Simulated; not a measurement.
Reactions of CH8Si2Te, SMILES `C[Te][SiH2][SiH3]`.

Program: an electronic-structure code. Geometries: PBE0-D4/def2-TZVP. ΔE: electronic, gas phase. CCSD(T)/CBS adds triple-zeta CCSD(T) − MP2 to the extrapolated MP2 energy (def2 sets, frozen cores). This one scheme is used for every species. DFT in def2-TZVPP. def2 core potentials past Kr. For Ge, Se, Te outer-core shells are correlated without core-valence functions, which leaves a few kJ/mol of doubt a bond. Scalar relativity is left out up to krypton. One conformer a species, not always the lowest.

```
                                                                               reaction  HF/CBS(def2) (eV)  PBE-D4 (eV)
                                `C[Te][SiH2][SiH3]` + `BF` → `C[Te]BF` + `[SiH3][SiH3]`               0.09        -0.03
`C[Te][SiH2][SiH3]` + `B1[NH][AlH][SiH2]1` → `C[N]1B[SiH2][AlH]1` + `[SiH3][SiH2][TeH]`               0.32         0.36
                              `C[Te][SiH2][SiH3]` + `C=N` → `C[Te]C=N` + `[SiH3][SiH3]`               0.89         0.77
                          `C[Te][SiH2][SiH3]` + `C=CF` → `C[Te]/C=C/F` + `[SiH3][SiH3]`               0.94         0.97
      `C[Te][SiH2][SiH3]` + `[OH][GeH2][SeH]` → `C[O][GeH2][SeH]` + `[SiH3][SiH2][TeH]`               0.46         0.61
             `C[Te][SiH2][SiH3]` + `[AlH2][SiH3]` → `C[Te][AlH][SiH3]` + `[SiH3][SiH3]`              -0.72        -0.71
```

Task: Give the CCSD(T)/CBS values in the same order. (Estimate.)

Result: the program gave: 0.06, 0.42, 0.87, 0.96, 0.66, -0.71 eV.

Largest T1 diagnostic: 0.015, for `B1[NH][AlH][SiH2]1`.

Wall times of runs on species here (4 to 12 atoms): PBE-D4/def2-TZVPP single point (15 runs), 0.4 to 4.7 s each on 2 to 4 threads; CCSD(T)/def2-TZVPP single point (15 runs), 0.8 s to 5.2 min each on 2 to 4 threads, plus one NVIDIA H100 GPU for one of the runs. They ran on various AMD EPYC, Arm Neoverse and Intel Xeon processors (where recorded). Some hosts and some GPUs were shared, so the times are rough. The program was a development build.
